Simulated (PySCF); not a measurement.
I2Sn, triplet, geometry from GFN2-xTB (such geometries of metal compounds can be far from the true shape) (the spin is typed, not shown lowest) (core potentials on I, Sn); M062X/def2-SVP, C-PCM(water) in PySCF.

The PySCF input:
```python
from pyscf import gto, scf, dft, solvent

mol = gto.Mole()
mol.atom = '''
    Sn    0.040516    0.027288    1.537001
    I     0.872173   -1.509753   -0.721919
    I    -0.910395    1.484010   -0.728082
'''
mol.basis = 'def2-svp'
mol.ecp = {'I': 'def2-svp', 'Sn': 'def2-svp'}
mol.charge = 0
mol.spin = 2
mol.verbose = 4
mol.build()

mf = dft.UKS(mol)
mf.xc = 'm062x'
mf = mf.PCM()
mf.with_solvent.method = 'C-PCM'
mf.with_solvent.eps = 78.3553
mf.kernel()
mf.analyze()
```

Predict the main parts of the log of this PySCF run.


```
PySCF version 2.14.0

[INPUT] verbose = 4
[INPUT] num. atoms = 3
[INPUT] num. electrons = 72
[INPUT] charge = 0
[INPUT] spin (= nelec alpha-beta = 2S) = 2
[INPUT] symmetry False subgroup None
[INPUT] Mole.unit = angstrom
[INPUT] Symbol           X                Y                Z      unit          X                Y                Z       unit  Magmom
[...]
nuclear repulsion = 298.735361002628
number of shells = 30
number of NR pGTOs = 183
number of NR cGTOs = 78
basis = def2-svp
ecp = {'I': 'def2-svp', 'Sn': 'def2-svp'}

******** <class 'pyscf.solvent._attach_solvent.PCMUKS'> ********
method = PCMUKS
initial guess = minao
damping factor = 0
level_shift factor = 0
DIIS = <class 'pyscf.scf.diis.CDIIS'>
diis_start_cycle = 1
diis_space = 8
diis_damp = 0
SCF conv_tol = 1e-09
SCF conv_tol_grad = None
SCF max_cycles = 50
direct_scf = True
direct_scf_tol = 1e-13
number electrons alpha = 37  beta = 35
XC library pyscf.dft.libxc version 7.1.2
    S. Lehtola, C. Steigemann, M. J. T. Oliveira, and M. A. L. Marques,  SoftwareX 7, 1–5 (2018)
XC functionals = m062x
    Y. Zhao and D. G. Truhlar,  Theor. Chem. Acc. 120, 215 (2008)
    Y. Zhao and D. G. Truhlar,  Theor. Chem. Acc. 120, 215 (2008)
radial grids:
    Treutler-Ahlrichs [JCP 102, 346 (1995); DOI:10.1063/1.469408] (M4) radial grids

becke partition: Becke, JCP 88, 2547 (1988); DOI:10.1063/1.454033
pruning grids: <function nwchem_prune>
grids dens level: 3
symmetrized grids: False
atomic radii adjust function: <function treutler_atomic_radii_adjust>
small_rho_cutoff = 0
******** <class 'pyscf.solvent.pcm.PCM'> (In testing) ********

WARN: PCM is an experimental feature. It is still in testing.
Features and APIs may be changed in the future.

lebedev_order = 29 (302 grids per sphere)
eps = 78.3553
frozen = False
Set gradient conv threshold to 3.16228e-05
tot grids = 65880
PCM E_diel = -1.90804337436891
Solvent Energy = -1.90804337436891
init E= -724.886941345455

PCM E_diel = -0.0595635794003586
Solvent Energy = -0.0595635794003586
cycle= 1 E= -806.805848692361  delta_E= -81.9  |g|= 2.72  |ddm|= 9.19

PCM E_diel = -0.242947209285969
Solvent Energy = -0.242947209285969
cycle= 2 E= -807.85598479449  delta_E= -1.05  |g|=  1.8  |ddm|= 6.96

PCM E_diel = -0.0379163347980507
Solvent Energy = -0.0379163347980507
cycle= 3 E= -809.380207938668  delta_E= -1.52  |g|= 0.386  |ddm|= 3.03

PCM E_diel = -0.00668333578590458
Solvent Energy = -0.00668333578590458
[...]
converged SCF energy = -809.494886567301  <S^2> = 2.0146407  2S+1 = 3.0097446
Total Energy =                        -809.494886567301364
[...]
spin_pop of  0 Sn 6py       0.65117
spin_pop of  0 Sn 6pz       0.19905
spin_pop of  0 Sn 7px       0.17642
spin_pop of  0 Sn 7py       0.00701
spin_pop of  0 Sn 7pz       0.00252
spin_pop of  0 Sn 4dxy     -0.00389
spin_pop of  0 Sn 4dyz     -0.00573
spin_pop of  0 Sn 4dz^2    -0.00660
spin_pop of  0 Sn 4dxz     -0.00693
spin_pop of  0 Sn 4dx2-y2    0.00041
spin_pop of  0 Sn 5dxy      0.00419
spin_pop of  0 Sn 5dyz      0.00436
spin_pop of  0 Sn 5dz^2     0.00750
spin_pop of  0 Sn 5dxz      0.00761
spin_pop of  0 Sn 5dx2-y2    0.00348
spin_pop of  1 I 4s        0.00001
spin_pop of  1 I 5s       -0.00025
spin_pop of  1 I 6s        0.00068
spin_pop of  1 I 7s       -0.00037
spin_pop of  1 I 4px       0.00017
spin_pop of  1 I 4py       0.00026
spin_pop of  1 I 4pz       0.00014
spin_pop of  1 I 5px       0.02222
spin_pop of  1 I 5py       0.00003
spin_pop of  1 I 5pz       0.00003
spin_pop of  1 I 6px       0.01798
spin_pop of  1 I 6py       0.01994
spin_pop of  1 I 6pz       0.00482
spin_pop of  1 I 7px       0.30031
spin_pop of  1 I 7py       0.00315
spin_pop of  1 I 7pz       0.00142
spin_pop of  1 I 4dxy     -0.00131
spin_pop of  1 I 4dyz     -0.00241
spin_pop of  1 I 4dz^2    -0.00045
spin_pop of  1 I 4dxz     -0.00013
spin_pop of  1 I 4dx2-y2    0.00004
spin_pop of  1 I 5dxy      0.00180
spin_pop of  1 I 5dyz      0.00164
spin_pop of  1 I 5dz^2     0.00271
spin_pop of  1 I 5dxz      0.00101
spin_pop of  1 I 5dx2-y2    0.00052
spin_pop of  2 I 4s        0.00001
spin_pop of  2 I 5s       -0.00025
spin_pop of  2 I 6s        0.00068
spin_pop of  2 I 7s       -0.00037
spin_pop of  2 I 4px       0.00017
spin_pop of  2 I 4py       0.00028
spin_pop of  2 I 4pz       0.00012
spin_pop of  2 I 5px       0.02221
spin_pop of  2 I 5py       0.00004
spin_pop of  2 I 5pz       0.00002
spin_pop of  2 I 6px       0.01797
spin_pop of  2 I 6py       0.02179
spin_pop of  2 I 6pz       0.00280
spin_pop of  2 I 7px       0.30008
spin_pop of  2 I 7py       0.00317
spin_pop of  2 I 7pz       0.00140
spin_pop of  2 I 4dxy     -0.00118
spin_pop of  2 I 4dyz     -0.00242
spin_pop of  2 I 4dz^2    -0.00056
spin_pop of  2 I 4dxz     -0.00009
spin_pop of  2 I 4dx2-y2    0.00004
spin_pop of  2 I 5dxy      0.00186
spin_pop of  2 I 5dyz      0.00164
spin_pop of  2 I 5dz^2     0.00264
spin_pop of  2 I 5dxz      0.00106
spin_pop of  2 I 5dx2-y2    0.00037
In total            37.00000 | 35.00000
Dipole moment(X, Y, Z, Debye):  0.12454,  0.08197,  4.68138
```
